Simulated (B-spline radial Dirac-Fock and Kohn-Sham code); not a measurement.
In the model described below, an L3 (2p3/2) vacancy in the Lr³⁺ ion, [Rn] 5f14, inside a Watson sphere of charge -3 and radius 1.8 Å (a model of the Madelung potential; inside it an electron's potential energy is raised by 24.0 eV), lives for 0.058 fs, which corresponds to a natural width of 11.3 eV. Out of 1000 such holes, about 536 decay by emitting a photon and the rest by ordinary Auger emission. The strongest X-ray line is Lα1 (L3-M5) at 17478.5 eV, with 65 % of the radiative rate. The strongest electron group is L3-M4M5 near 12175 eV, with 17 % of the non-radiative rate.

Model: independent-particle rates on relativistic LDA orbitals of the hole state (multipoles up to L = 3, Coulomb Auger matrix elements, transition energies from Dirac-Fock). Program: a radial atomic solver.

Values without a named source are computed, but for edge energies of neutral atoms, which are taken from tables.
